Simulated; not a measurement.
Ionisation ladder of gold, from Au XLVII to Au XLIX. Each ion is in the ground configuration listed by NIST, and IE = E(next ion) - E(this ion). All-electron calculation, scalar-relativistic Kohn-Sham, PBEsol, spin-unpolarised, spherical densities, point nucleus. Program: a radial shooting solver on a logarithmic mesh with Libxc functionals.

species,configuration,E (hartree),"IE, Delta-SCF (eV)",-e(HOMO) (eV),HOMO,<r> HOMO (bohr),"IE, NIST (eV)",kind,error (eV)
Au XLVII,[Ar] 3d10 4s2 4p3,-17533.4454,2487.1,2457.8,4p,0.372,2443,theory,+44.1
Au XLVIII,[Ar] 3d10 4s2 4p2,-17442.0447,2548.7,2519.3,4p,0.370,2640,theory,-91.3
Au XLIX,[Ar] 3d10 4s2 4p1,-17348.3806,2610.3,2580.9,4p,0.368,2708,theory,-97.7

Reference values: NIST Atomic Spectra Database (exp. = measured, semi-emp. = semi-empirical, theory = theoretical value adopted there). The ionisation energy per charge of the ion left behind rises most, in proportion, at Au XLVIII ([Ar] 3d10 4s2 4p2), from 52.918 to 53.099 eV. Spin polarisation and multiplet splitting are left out, so open shells lie too high by an amount that depends on their filling. Spin-orbit splitting is averaged out at the scalar-relativistic level.

Beside tabulated values, note that spin-unpolarised runs miss the spin-polarisation part of the exchange energy of open shells.

Timing: 4 timed runs behind this needed 0.1 to 3.2 s of wall time each, on one thread (processor not recorded).
